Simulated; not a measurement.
Results at the PBE0-D4/def2-TZVP geometry: HOMO–LUMO gap (B3LYP/def2-TZVPP) 6.55 eV; size of the dipole moment (ωB97M-V/def2-TZVPP) 0.84 D; LUMO energy (ωB97M-V/def2-TZVPP) 1.44 eV.

Each molecule was computed in one conformer, which needn't be the lowest.

Task: Which molecule gave them?
A. `OC(F)=C(F)F`
B. `[SiH3]C[AsH][SiH3]`
C. `O=CBCl`
D. `C[B](F)[AlH2]`

Result: B. The others give `OC(F)=C(F)F`: 6.89, 1.73, 2.17; `C[B](F)[AlH2]`: 5.01, 1.24, -0.12; `O=CBCl`: 4.51, 2.09, -0.36.

B3LYP here is the variant with VWN-RPA as its local correlation; programs differ in this.

Wall times of runs on species here: PBE0-D4/def2-TZVP vibrational analysis (3 runs), 43 s to 2.1 min each. They ran on 2 threads of Arm Neoverse V1 or Intel Xeon Platinum 8375C. Shared hosts; development build.
